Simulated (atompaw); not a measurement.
**In: PAW (atompaw) pseudisation with PBEsol, scalar-relativistic reference atom.**

Input for atompaw 4.2.0.5:

```
In 49
GGA-PBESOL scalarrelativistic loggrid 1500 logderivrange -11 5 401
5 5 4 0 0 0
5 1 0
0 0 0
c
c
c
v
v
c
c
v
v
c
v
3
1.95 1.45 1.55 1.55
n
n
y
-1.45
n
y
0.25
n
custom polynom2 7 10 vanderbiltortho sinc
4 0 ultrasoft
1.45
1.25
1.05
1.95
1.90
1.90
1.95
PWSCFOUT
UPFDX 0.0125d0 UPFXMIN -7.d0 UPFZMESH 49.d0
END
```

Command:

```bash
atompaw < In.input > In.log
```

Output (summary file):

```
Completed calculations for In (AE)

 Exchange-correlation type: GGA, Perdew-Burke-Ernzerhof modified (PBEsol)

 Radial integration grid is logarithmic
 r0 =   1.7725997E-04 h =   8.6857385E-03   n =      1500 rmax =   8.0000000E+01

 Scalar relativistic calculation

 AEatom converged in  24 iterations
   nz     =  49.00
   delta  =       2.537031625331E-15

 All Electron Orbital energies:
  n  l      occupancy      energy
  1  0      2.0000000E+00 -2.0393695E+03
  2  0      2.0000000E+00 -3.0583945E+02
  3  0      2.0000000E+00 -5.8463035E+01
  4  0      2.0000000E+00 -9.3344624E+00
  5  0      2.0000000E+00 -1.1013594E+00
  2  1      6.0000000E+00 -2.7461122E+02
  3  1      6.0000000E+00 -4.8238231E+01
  4  1      6.0000000E+00 -6.2855389E+00
  5  1      0.0000000E+00 -6.1864643E-01
  3  2      1.0000000E+01 -3.2352867E+01
  4  2      1.0000000E+01 -1.9163285E+00

 Total energy
   Total                    :   -11757.52461190549002

 ---
 Completed calculations for In (SC)

 Exchange-correlation type: GGA, Perdew-Burke-Ernzerhof modified (PBEsol)

 Radial integration grid is logarithmic
 r0 =   1.7725997E-04 h =   8.6857385E-03   n =      1500 rmax =   8.0000000E+01

 Scalar relativistic calculation

 SCatom converged in   6 iterations
   nz     =  49.00
   delta  =       7.601910807272E-18

 Valence Electron Orbital energies:
  n  l      occupancy      energy
   4  0      2.0000000E+00 -9.3344624E+00
   5  0      2.0000000E+00 -1.1013594E+00
   4  1      6.0000000E+00 -6.2855389E+00
   5  1      0.0000000E+00 -6.1864643E-01
   4  2      1.0000000E+01 -1.9163285E+00

 Total energy
   Total                    :   -11757.52461186228902
   Valence                  :     -652.39704913941910

 PAW parameters:
       lmax =            3
         rc =    1.9603599335649051
        irc =         1073
   rc_shape =    1.4590447229461083
    rc_vloc =    1.5505182939193762
    rc_core =    1.5505182939193762
   Vloc: Non norm-conserving form with l= 4;e=   0.0000E+00
   Projector type: improved polynomial pseudization + Vanderbilt ortho.
   Sinc^2 compensation charge shape zeroed at   1.4590E+00

 Number of basis functions     7
 No.   n  nodes  l      Energy         Cp coeff         Occ
  1    4    3    0   -0.9334462E+01 -0.3099343E+01  0.2000000E+01
  2    5    4    0   -0.1101359E+01 -0.6743393E+01  0.2000000E+01
  3    4    2    1   -0.6285539E+01 -0.1019685E+01  0.6000000E+01
  4    5    3    1   -0.6186464E+00  0.8208273E+01  0.0000000E+00
  5    4    1    2   -0.1916329E+01 -0.7319647E+02  0.1000000E+02
  6  999    2    2   -0.1450000E+01 -0.4575705E+00  0.0000000E+00
  7  999    0    3    0.2500000E+00 -0.9596467E+01  0.0000000E+00

 Eigenvalues of overlap operator (in the basis of projectors):
    1        3.37074107E-02
    2        7.06419519E-01
    3        1.86653829E+00
    4        1.77963809E+01
    5        5.65587931E+01
    6        1.43483294E+03
    7        1.41577411E+04

 Orbital leakage outside PAW augmentation regions
   orb  is_core?  %out_of_sphere
   1 0    T           0.00
   2 0    T           0.00
   3 0    T           0.00
   4 0    F           0.23
   5 0    F          70.86
   2 1    T           0.00
   3 1    T           0.00
   4 1    F           0.79
   5 1    F          87.38
   3 2    T           0.00
   4 2    F           7.85

 Summary of PAW energies
   Total valence energy     :   -652.38802211474945
   Smooth energy            :     88.05281261891190
   One center               :   -740.44083473366129
   Smooth kinetic           :     63.54327901220864
   Vloc energy              :     -1.07061938116216
   Smooth exch-corr         :    -17.63091637755649
   One-center xc            :   -295.61155152052163
```

The run took about 2.8 s on one core of a shared server CPU.
